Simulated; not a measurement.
Consider the substitution at a C–In bond: `[OH][InH][CH2][SiH3]` + `[SiH3][SeH]` → `[SiH3]C[Se][SiH3]` + `[OH][InH2]`.

Isolated molecules relaxed with PBE0-D4/def2-TZVP; ΔE leaves out vibrations. CBS: MP2 limit from def2 TZ/QZ plus the TZ coupled-cluster correction, frozen cores. DFT in def2-TZVPP. B3LYP here is the variant with VWN-RPA as its local correlation; programs differ in this. Elements past krypton have def2 core potentials. For In, Se outer-core shells are correlated without core-valence functions, which leaves a few kJ/mol of doubt a bond. Scalar relativity is left out up to krypton. One conformer a species, not always the lowest.

(1) Is it downhill or uphill in electronic energy at CCSD(T)/CBS, and by how much? (An estimate is asked.)

(2) What do these levels give: r2SCAN-D4, B3LYP-D4, B2PLYP, PBE, PBE0, B3LYP, MP2/def2-TZVPP, SCS-MP2/def2-TZVPP, CCSD/def2-TZVPP, HF/def2-QZVPP, HF/CBS(def2), MP2/CBS(def2)? (Estimate.)

Largest T1 diagnostic among the species: 0.017.

Results:

(1) The program gave: Uphill: ΔE = +48.7 kJ/mol.

(2) The program gave: r2SCAN-D4 43.9, B3LYP-D4 37.8, B2PLYP 45.4, PBE 42.8, PBE0 44.1, B3LYP 44.6, MP2/def2-TZVPP 48.0, SCS-MP2/def2-TZVPP 45.5, CCSD/def2-TZVPP 46.4, HF/def2-QZVPP 43.7, HF/CBS(def2) 43.7, MP2/CBS(def2) 50.9 kJ/mol.

The D4 term adds −6.8 kJ/mol with B3LYP and −3.6 kJ/mol with PBE0; it sums over pairs of atoms, weighted by their polarisabilities, and B3LYP, whose exchange is more repulsive, gets the larger term.

Wall times of runs on species here (5 to 12 atoms): PBE0-D4/def2-TZVPP single point (4 runs), 0.96 to 4.4 s each; B3LYP-D4/def2-TZVPP single point (4 runs), 1.2 to 6.5 s each; MP2/def2-QZVPP single point (3 runs), 7.5 to 32 s each; CCSD(T)/def2-TZVPP single point (4 runs), 9 s to 3.6 min each. They ran on 2 to 4 threads of various AMD EPYC and Arm Neoverse processors (where recorded). Some hosts were shared, and the program was a development build.
